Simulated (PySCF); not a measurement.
Ground-state electric properties of a mixed set of molecules.

All values: CAM-B3LYP/def2-SVPD (PySCF) at PBE0-D3(BJ)/def2-SVP geometries, gas phase, one conformer each. Core orbitals are frozen in the response; Δα² is half the sum of the squared differences of the principal polarisabilities.

(1) Rank by vertical ionisation energy (ΔSCF), lowest first.
A. `COCC([SiH3])[SiH3]`
B. `CCC[SiH2]O[SiH3]`
C. `FC(F)(F)[Si@@H]1CCCN1`

(2) Rank by polarisability anisotropy Δα, highest first.
A. `[CH3:1][CH2:2][CH2:3][SiH2:4][O:5][SiH3:6]` with C1–C2–C3–Si4 180°, C2–C3–Si4–O5 179°, C3–Si4–O5–Si6 -173°
B. `[CH3:1][O:2][CH2:3][CH:4]([SiH3:5])[SiH3:6]` with C1–O2–C3–C4 176°, O2–C3–C4–Si5 -46°
C. `[F:1][C:2]([F:3])([F:4])[Si@@H:5]1[CH2:6][CH2:7][CH2:8][NH:9]1` with C2–Si5–C6–C7 -132°, Si5–C6–C7–C8 34°, C6–C7–C8–N9 -41°, C7–C8–N9–Si5 29°

(3) Rank by HOMO–LUMO gap, highest first.
A. `CCC[SiH2]O[SiH3]`
B. `F[SiH2]S[SiH3]`
C. `FC(F)(F)[Si@@H]1CCCN1`
D. `COCC([SiH3])[SiH3]`

Answers

(1) C (9.23 eV), A (9.94 eV), B (10.31 eV).

(2) A (4.08 Å³), B (3.36 Å³), C (2.33 Å³).

(3) A (10.51 eV), D (10.25 eV), B (9.71 eV), C (9.58 eV).

All values together:

```csv
SMILES,formula,μ (D),HOMO (eV),LUMO (eV),α (Å³),Δα (Å³),electrons,α per electron (Å³),ΔSCF removal energy (eV)
FC(F)(F)[Si@@H]1CCCN1,C4H8F3NSi,3.04,-8.51,1.07,11.85,2.33,80,0.148,9.23
F[SiH2]S[SiH3],FH5SSi2,1.25,-9.16,0.54,11.06,3.54,58,0.191,10.01
CCC[SiH2]O[SiH3],C3H12OSi2,0.70,-9.63,0.88,13.97,4.08,66,0.212,10.31
COCC([SiH3])[SiH3],C3H12OSi2,1.68,-9.18,1.07,14.57,3.36,66,0.221,9.94
```

Conformers: `[F:1][C:2]([F:3])([F:4])[Si@@H:5]1[CH2:6][CH2:7][CH2:8][NH:9]1` with C2–Si5–C6–C7 -132°, Si5–C6–C7–C8 34°, C6–C7–C8–N9 -41°, C7–C8–N9–Si5 29°; `[F:1][SiH2:2][S:3][SiH3:4]` with F1–Si2–S3–Si4 62°; `[CH3:1][CH2:2][CH2:3][SiH2:4][O:5][SiH3:6]` with C1–C2–C3–Si4 180°, C2–C3–Si4–O5 179°, C3–Si4–O5–Si6 -173°; `[CH3:1][O:2][CH2:3][CH:4]([SiH3:5])[SiH3:6]` with C1–O2–C3–C4 176°, O2–C3–C4–Si5 -46°.

Run times: 4 timed runs behind this (TDDFT CAM-B3LYP/def2-SVPD; inputs of 9 to 18 atoms) needed 22 s to 4.8 min of wall time each, on one thread of Arm Neoverse V2 (where recorded). Some hosts were shared with other jobs.
